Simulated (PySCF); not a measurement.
CH8FNSi2. Atoms are numbered in the order given.

```xyz
13

N     -2.7122     1.0583     1.0198
C     -1.5643     0.1752     0.8719
Si    -0.0910     0.9115    -0.0906
Si     1.6869    -0.5975    -0.3389
F      1.0823    -1.9592    -1.0150
H     -2.4483     1.9182     1.4972
H     -3.0729     1.3368     0.1092
H     -1.8800    -0.7554     0.3702
H     -1.2183    -0.1439     1.8700
H      0.4137     2.1324     0.6210
H     -0.5614     1.3486    -1.4452
H      2.2796    -0.9727     0.9809
H      2.7749    -0.0870    -1.2255
```
Charge 0, spin multiplicity 1.

Coordinates come from a PBE0-D3(BJ)/def2-SVP optimisation. This is a generated structure with no PubChem entry under its InChIKey; it may be hypothetical. Other conformers were not sampled.

The numbers are results of PBE/def2-TZVP (PySCF), not measurements.

ESP charges are fitted to the potential on shells at 1.4 to 2.0 van der Waals radii. Atomic charges (e):

| atom | ESP fit | meta-Löwdin |
|---|---|---|
| N1 | -0.93 | (withheld) |
| C2 | 0.32 | -0.32 |
| Si3 | -0.07 | (withheld) |
| Si4 | 0.35 | 0.65 |
| F5 | -0.24 | -0.49 |
| H6 | 0.36 | (withheld) |
| H7 | 0.36 | (withheld) |
| H8 | 0.04 | (withheld) |
| H9 | 0.02 | (withheld) |
| H10 | -0.04 | -0.07 |
| H11 | -0.03 | -0.07 |
| H12 | -0.07 | -0.09 |
| H13 | -0.05 | -0.09 |

Question: Fill in the missing entries. (The exact figures need the calculation; the answer reports its results.)

Answer: 
- N1, meta-Löwdin: -0.48
- Si3, meta-Löwdin: 0.27
- H6, meta-Löwdin: 0.22
- H7, meta-Löwdin: 0.22
- H8, meta-Löwdin: 0.13
- H9, meta-Löwdin: 0.13

Computed Mayer and Wiberg (Löwdin basis) orders of the bonds:
```csv
bond,Mayer,Wiberg
N1–C2,1.05,1.49
C2–Si3,1.03,1.18
Si3–Si4,0.93,1.11
Si4–F5,1.09,1.72
N1–H6,0.94,0.95
N1–H7,0.94,0.95
C2–H8,0.93,0.86
C2–H9,0.93,0.86
Si3–H10,0.92,0.91
Si3–H11,0.93,0.92
Si4–H12,0.91,0.94
Si4–H13,0.91,0.94
```
